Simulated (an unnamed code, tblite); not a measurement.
Two members of one family (Series Co(CO)4X), computed with the unnamed code in the gas phase. The two geometries come from different levels. Binding counts from free atoms in the multiplicity of their measured ground term, without zero-point energy. Singlets are spin-restricted. Names give formal oxidation states. A dash marks a value that wasn't run or was left out as unsound. The structures are stationary points that may keep the symmetry of their start.

First: Co(CCH)(CO)4 (singlet, charge 0, PBE-D4/def2-SVP geometry).

```xyz
12

Co    0.4824    0.1977    0.0886
C    -1.2475   -0.5107   -0.2287
C    -2.3697   -0.9706   -0.4338
H    -3.3568   -1.3753   -0.6149
C     2.1062    0.8633    0.3872
O     3.1591    1.2940    0.5813
C     0.9695   -0.9676   -1.1970
O     1.2186   -1.7315   -2.0243
C     0.2030   -0.4216    1.7566
O    -0.0343   -0.8391    2.8062
C    -0.2903    1.7502   -0.3999
O    -0.8403    2.7112   -0.7213
```

| level | HOMO (eV) | LUMO (eV) | gap (eV) | vertical IE (eV) | binding per atom (eV) |
| --- | --- | --- | --- | --- | --- |
| PBE-D4/def2-SVP | -5.98 | -2.71 | 3.27 | – | 6.00 |
| PBE-D4/def2-TZVP | -6.18 | -2.96 | 3.22 | 8.85 | 5.86 |
| r2SCAN-D4/def2-TZVP | -6.39 | -2.85 | 3.54 | 8.87 | 5.54 |
| PBE0-D4/def2-SVP | -7.20 | -1.43 | 5.77 | – | 5.50 |
| PBE0-D4/def2-TZVP | -7.32 | -1.54 | 5.79 | 8.82 | 5.41 |

Metal–donor distances: 5 × C 1.78 to 1.90 Å. The relaxed triplet lies at 1.19 eV (PBE0-D4/def2-TZVP) to 1.75 eV (PBE-D4/def2-TZVP) from the singlet.

Second: Co(PH2)(CO)4 (singlet, charge 0, r2SCAN-D4/def2-SVP geometry).

```csv
atom,x (Å),y (Å),z (Å)
Co1,0.085,0.164,0.359
P2,-0.738,0.089,-1.882
H3,0.372,-0.568,-2.506
H4,-1.479,-1.135,-1.811
C5,0.715,0.128,2.014
O6,1.124,0.102,3.083
C7,1.170,1.446,-0.256
O8,1.867,2.261,-0.663
C9,0.433,-1.542,0.023
O10,0.671,-2.651,-0.170
C11,-1.576,0.688,0.776
O12,-2.645,1.018,1.032
```

What does the change do? Estimate second minus first.


```
              level  Δ HOMO (eV)  Δ LUMO (eV)  Δ gap (eV)  Δ vertical IE (eV)  Δ binding per atom (eV)
    PBE-D4/def2-SVP        -0.01        -0.04       -0.03                   –                    -0.61
   PBE-D4/def2-TZVP        -0.01        -0.03       -0.02               -0.09                    -0.58
r2SCAN-D4/def2-TZVP         0.00        -0.05       -0.05               -0.07                    -0.54
   PBE0-D4/def2-SVP         0.13        -0.11       -0.24                   –                    -0.58
  PBE0-D4/def2-TZVP         0.13        -0.22       -0.34               -0.14                    -0.56
```

Metal–donor distances: 1 × P 2.39 Å, 4 × C 1.77 to 1.79 Å. The relaxed triplet lies at 1.48 eV (PBE0-D4/def2-TZVP) to 1.78 eV (PBE-D4/def2-TZVP) from the singlet.

Time and hardware: 61 timed runs behind this (inputs of 12 atoms) took up to 24 s of wall time each (median 4.6 s), on 1 to 2 threads of AMD EPYC 7R13, plus one NVIDIA H100 GPU for 41 of the runs. Among them: PBE-D4/def2-SVP single point in the unnamed code (2 runs), 3.1 to 3.3 s each on 2 threads; PBE-D4/def2-TZVP single point in the unnamed code (7 runs), 3.5 to 11 s each on one NVIDIA H100 GPU, with 2 threads; PBE0-D4/def2-TZVP single point in the unnamed code (7 runs), 4.6 to 24 s each on one NVIDIA H100 GPU, with 2 threads; r2SCAN-D4/def2-SVP relaxation in the unnamed code, 16 s on one NVIDIA H100 GPU, with 2 threads. The times give a sense of scale, and aren't a controlled comparison. The hosts and some GPUs were shared with other jobs. The unnamed code was a development build.
